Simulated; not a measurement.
Results of a calculation; reference values are marked as such.
Kinetic energies: the exact non-interacting value of the Kohn-Sham orbitals and orbital-free approximations, in hartree. Species: Ce4+ [Xe]; No [Rn] 5f14 7s2. Code: a radial shooting solver on a logarithmic mesh with Libxc functionals. Model: non-relativistic Kohn-Sham, LDA (Slater exchange, Perdew-Wang correlation), spin-polarised, spherical densities, point nucleus. Every spin shell is full or empty, so the densities are truly spherical. Functionals are evaluated on that one density, not self-consistently.

| functional | Ce4+ | No |
|---|---|---|
| exact | 8556.52 | 32775.1 |
| Thomas-Fermi | 8117.8 | 31380 |
| von Weizsacker | 3387.6 | 10681 |
| TF + vW | 11505 | 42061 |
| TF + vW/5 | 8795.4 | 33516 |
| revAPBEK | 8575.0 | 32832 |
| Perdew 92 | 8495.0 | 32569 |
| PG1 | 9766.9 | 36475 |
| DePristo-Kress | 8541.8 | 32710 |
| Ernzerhof | 8516.0 | 32627 |

Timing: of two timed runs behind this, the shorter needed 0.24 s of wall time and the longer 0.42 s, on one thread (processor not recorded).
